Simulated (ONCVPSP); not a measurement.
## Plane-wave convergence, ONCV potential for zirconium (Zr)

```
Element                 : zirconium
Generator               : ONCVPSP 4.0.1
Type                    : optimised norm-conserving Vanderbilt (ONCV)
Functional              : PBE
Relativity              : scalar-relativistic
Frozen core             : [Ar] 3d10
Valence charge          : 12
Reference configuration : 4s2 4p6 4d2 5s2
Partial waves           : 4s+5s: rc 1.55 bohr, ncon 3, nbas 8, qcut 6.2 1/bohr, 2 projectors; 4p: rc 1.40 bohr, ncon 4, nbas 7, qcut 5.8 1/bohr, 2 projectors, debl 1 Ha; 4d: rc 1.95 bohr, ncon 5, nbas 9, qcut 4.6 1/bohr, 2 projectors, debl 0.5 Ha
Local potential         : polynomial inside 1.00 bohr (lpopt 5, dvloc0 6 Ha)
Core correction         : polynomial model core, fcfact 0.2
```

In the p channel the program set the typed energies aside and used -1.193, 0.250 Ha.

**Question.** For each optimised wave give the share of its norm inside rc, the residual kinetic energy above qcut (Ha) and the cutoffs (Ha) for errors of 10, 1, 0.1 and 0.01 mHa per electron.

**Answer.**

```
         wave  norm inside rc  residual KE  10 mHa  1 mHa  0.1 mHa  0.01 mHa
           4s           0.808      1.1e-04    12.3   16.0     20.2      86.1
           5s           0.040      3.3e-05     8.8   14.0     17.6      27.4
           4p           0.577      3.8e-03    10.8   38.8     71.8      84.1
p projector 2           0.085      1.2e-03     6.8   17.4     39.2      93.2
           4d           0.458      6.4e-03     9.8   24.0     69.7      80.0
d projector 2           0.157      4.2e-03     9.2   12.8     38.6      92.9
```

The occupied waves need 39 Ha and 72 Ha for 1 and 0.1 mHa. 1 of 4 tests not solved or not reliable.

Run time: the ONCVPSP run behind this took 4.5 s of wall time on one thread (processor not recorded).
